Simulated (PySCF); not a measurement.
Isomers of C8H16, mass 112.125 u with the commonest isotopes. Level of theory: PBE0/pcSseg-1 in PySCF (dipole) on a GFN2-xTB geometry, gas phase. One conformer each, none proved a minimum here; rigid rotors.

Problem. Order these by rotational constant A, largest first.
A. `[CH2:1]=[C:2]([CH3:3])[C:4]([CH3:5])([CH3:6])[CH2:7][CH3:8]` with C1–C2–C4–C5 -118°, C2–C4–C7–C8 -57°
B. `[CH3:1][CH2:2][C@@H:3]([CH3:4])[CH2:5][CH:6]1[CH2:7][CH2:8]1` with C1–C2–C3–C4 71°, C2–C3–C5–C6 75°, C3–C5–C6–C7 150°
C. `[CH2:1]=[CH:2][CH2:3][CH2:4][CH2:5][CH:6]([CH3:7])[CH3:8]` with C1–C2–C3–C4 -118°, C2–C3–C4–C5 180°, C3–C4–C5–C6 174°, C4–C5–C6–C7 -174°
D. `[CH3:1][CH2:2][CH:3]1[CH2:4][CH2:5][CH2:6][CH2:7][CH2:8]1` with C1–C2–C3–C4 170°, C2–C3–C4–C5 180°, C3–C4–C5–C6 -58°, C4–C5–C6–C7 58°, C5–C6–C7–C8 -58°
E. `[CH3:1][CH2:2][C@H:3]([CH3:4])[CH:5]=[C:6]([CH3:7])[CH3:8]` with C1–C2–C3–C4 -175°, C2–C3–C5–C6 -118°
F. `[CH3:1][C@@H:2]1[CH2:3][CH2:4][CH2:5][C@H:6]([CH3:7])[CH2:8]1` with C1–C2–C3–C4 180°, C2–C3–C4–C5 58°, C3–C4–C5–C6 -58°, C4–C5–C6–C7 180°

Solution. C (5502 MHz), D (3868 MHz), B (3582 MHz), F (2968 MHz), E (2551 MHz), A (2115 MHz).

Problem. Order these by rotational constant C, smallest first.
A. `[CH3:1][CH2:2][CH:3]1[CH2:4][CH2:5][CH2:6][CH2:7][CH2:8]1` with C1–C2–C3–C4 170°, C2–C3–C4–C5 180°, C3–C4–C5–C6 -58°, C4–C5–C6–C7 58°, C5–C6–C7–C8 -58°
B. `[CH3:1][CH2:2][C@@H:3]([CH3:4])[CH2:5][CH:6]1[CH2:7][CH2:8]1` with C1–C2–C3–C4 71°, C2–C3–C5–C6 75°, C3–C5–C6–C7 150°
C. `[CH3:1][C@@H:2]1[CH2:3][CH2:4][CH2:5][C@H:6]([CH3:7])[CH2:8]1` with C1–C2–C3–C4 180°, C2–C3–C4–C5 58°, C3–C4–C5–C6 -58°, C4–C5–C6–C7 180°
D. `[CH2:1]=[CH:2][CH2:3][CH2:4][CH2:5][CH:6]([CH3:7])[CH3:8]` with C1–C2–C3–C4 -118°, C2–C3–C4–C5 180°, C3–C4–C5–C6 174°, C4–C5–C6–C7 -174° (6-methyl-1-heptene)
E. `[CH2:1]=[C:2]([CH3:3])[C:4]([CH3:5])([CH3:6])[CH2:7][CH3:8]` with C1–C2–C4–C5 -118°, C2–C4–C7–C8 -57° (2,3,3-trimethyl-1-pentene)

Solution. D (659.7 MHz), B (913.5 MHz), A (1063 MHz), C (1138 MHz), E (1596 MHz).

Problem. Order these by rotational constant B, largest first.
A. `[CH3:1][CH2:2][CH:3]1[CH2:4][CH2:5][CH2:6][CH2:7][CH2:8]1` with C1–C2–C3–C4 170°, C2–C3–C4–C5 180°, C3–C4–C5–C6 -58°, C4–C5–C6–C7 58°, C5–C6–C7–C8 -58°
B. `[CH2:1]=[CH:2][CH2:3][CH2:4][CH2:5][CH:6]([CH3:7])[CH3:8]` with C1–C2–C3–C4 -118°, C2–C3–C4–C5 180°, C3–C4–C5–C6 174°, C4–C5–C6–C7 -174°
C. `[CH3:1][CH2:2][C@@H:3]([CH3:4])[CH2:5][CH:6]1[CH2:7][CH2:8]1` with C1–C2–C3–C4 71°, C2–C3–C5–C6 75°, C3–C5–C6–C7 150°
D. `[CH2:1]=[C:2]([CH3:3])[C:4]([CH3:5])([CH3:6])[CH2:7][CH3:8]` with C1–C2–C4–C5 -118°, C2–C4–C7–C8 -57° (2,3,3-trimethyl-1-pentene)
E. `[CH3:1][C@@H:2]1[CH2:3][CH2:4][CH2:5][C@H:6]([CH3:7])[CH2:8]1` with C1–C2–C3–C4 180°, C2–C3–C4–C5 58°, C3–C4–C5–C6 -58°, C4–C5–C6–C7 180°
F. `[CH3:1][CH2:2][C@H:3]([CH3:4])[CH:5]=[C:6]([CH3:7])[CH3:8]` with C1–C2–C3–C4 -175°, C2–C3–C5–C6 -118°

Solution. D (1772 MHz), E (1620 MHz), A (1307 MHz), F (1238 MHz), C (1028 MHz), B (703.8 MHz).

| SMILES | point group | Ia (u·Å²) | Ib (u·Å²) | Ic (u·Å²) | κ | μa (D) | μb (D) | μc (D) |
| --- | --- | --- | --- | --- | --- | --- | --- | --- |
| CCC1CCCCC1 | C1 | 130.65 | 386.66 | 475.59 | -0.83 | 0.02 | 0.00 | 0.03 |
| CC[C@@H](C)CC1CC1 | C1 | 141.09 | 491.53 | 553.23 | -0.91 | 0.06 | 0.09 | 0.02 |
| C=CCCCC(C)C | C1 | 91.86 | 718.08 | 766.08 | -0.98 | 0.39 | 0.10 | 0.16 |
| C[C@@H]1CCC[C@H](C)C1 | Cs | 170.26 | 311.98 | 444.14 | -0.47 | 0.00 | 0.07 | 0.13 |
| C=C(C)C(C)(C)CC | C1 | 238.95 | 285.17 | 316.57 | -0.32 | 0.22 | 0.00 | 0.41 |
| CC[C@H](C)C=C(C)C | C1 | 198.12 | 408.37 | 481.37 | -0.75 | 0.26 | 0.09 | 0.23 |

Time and hardware: 6 timed runs behind this (PBE0/pcSseg-1 NMR shielding; inputs of 24 atoms) took 31 to 69 s of wall time each (median 40 s), on one thread of Arm Neoverse V1 or Arm Neoverse V2 (where recorded). Some hosts were shared with other jobs, which can slow a run.
